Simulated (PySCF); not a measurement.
Lowest singlet excitation (eV) of eight boron compounds: TDA-PBE beside TDA-B3LYP, computed with PySCF for isolated molecules in the bases named; differences from unrounded values. The eight are the first of their class met in an unordered collection, after screening for sound electronic states; none was chosen by its value. Each molecule has one DFT geometry for both levels.

| molecule | basis | TDA-B3LYP | TDA-PBE | difference |
|---|---|---|---|---|
| C₃H₇BN₂, SMILES C=C1CNB1N | def2-SVPD | 5.41 | (withheld) | (withheld) |
| C₃H₇BO₂, SMILES B(C)(C)OC=O | def2-SVPD | 5.24 | 4.79 | -0.44 |
| B(F)(Me)2(NH3) (C2H9BFN), SMILES B(C)(C)F.N (of its parts, which are bonded in the computed structure), neutral, multiplicity 1 | def2-SVPD | 5.84 | 5.05 | -0.80 |
| C4H5BO, SMILES C#CB1COC1 | def2-SVPD | 3.98 | 3.05 | -0.93 |
| C4H6BF, SMILES C#CB(F)CC | def2-SVPD | 4.88 | (withheld) | (withheld) |
| C3H9BFN, SMILES CCNB(C)F | def2-SVPD | 6.57 | 6.05 | -0.51 |
| C2H5BCl2, SMILES CCB(Cl)Cl | def2-SVPD | 5.88 | (withheld) | (withheld) |
| C4H4BFO, SMILES O=C(B(F)C#C)C | def2-SVPD | 3.78 | 3.23 | -0.54 |

Question: Some entries are withheld; supply them. (Estimate from the structure and the level; the computed values follow.)

Answer: 
- C4H6BF, SMILES C#CB(F)CC, TDA-PBE: 4.73
- C4H6BF, SMILES C#CB(F)CC, difference: -0.15
- C2H5BCl2, SMILES CCB(Cl)Cl, TDA-PBE: 5.37
- C2H5BCl2, SMILES CCB(Cl)Cl, difference: -0.51
- C₃H₇BN₂, SMILES C=C1CNB1N, TDA-PBE: 4.70
- C₃H₇BN₂, SMILES C=C1CNB1N, difference: -0.71

TDA-PBE lies below TDA-B3LYP in 8 and above it in 0 of the eight; the mean signed difference is -0.57 and the largest -0.93 eV.
